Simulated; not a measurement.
Species: Co24+. Configuration: [He] 2s1.

All-electron calculation, scalar-relativistic Kohn-Sham, LB94 model potential, spin-polarised, spherical densities, finite nucleus; open shells are filled with parallel spins first; Fermi nuclear charge, rms radius 3.7875 fm. Program: a radial shooting solver on a logarithmic mesh with Libxc functionals.

Energy parts (Ry):
kinetic: 1630.54851
electron-nucleus: -3286.67176
Hartree: 93.31522
(The LB94 potential has no energy functional, so no total or exchange-correlation energy is given.)

Orbitals (lengths in bohr, moments of r in powers of bohr; <r^-3> diverges for s and p1/2):
| orbital | occ. | eigenvalue (Ry) | <r^-3> | <r^2> | <r> |
|---|---|---|---|---|---|
| 1s up | 1 | -687.2055 | - | 0.004151 | 0.05565 |
| 1s down | 1 | -686.9766 | - | 0.004170 | 0.05577 |
| 2s up | 1 | -162.8179 | - | 0.06190 | 0.2302 |
| 2s down | 0 | -163.6716 | - | 0.06109 | 0.2286 |
| 2p up | 0 | -158.5110 | 739.4 | 0.04604 | 0.1955 |
| 2p down | 0 | -159.9661 | 749.1 | 0.04521 | 0.1938 |
| 3s up | 0 | -71.36847 | - | 0.3118 | 0.5236 |
| 3s down | 0 | -71.50458 | - | 0.3110 | 0.5232 |
| 3d up | 0 | -69.38453 | 38.97 | 0.2008 | 0.4191 |
| 3d down | 0 | -69.29421 | 39.58 | 0.2004 | 0.4185 |

The highest occupied level is 2s up at -2215.3 eV. The configuration is held as typed, so some empty levels lie below it. Spin moment in Bohr magnetons: 1. The density falls to 0.001 e/bohr^3 at r = 0.68 bohr. The spin density at the nucleus is 952.9 e/bohr^3 (1s 23.5, 2s 929.5). Summed over all electrons, <r^2> = 0.07022 bohr^2, which gives a Langevin (diamagnetic) susceptibility term of -0.0556 x 10^-6 cm^3/mol. The electron density at the nucleus is 1.671e+04 e/bohr^3 (large components only).

Cost: the run behind this took 0.98 s of wall time on one thread (processor not recorded).
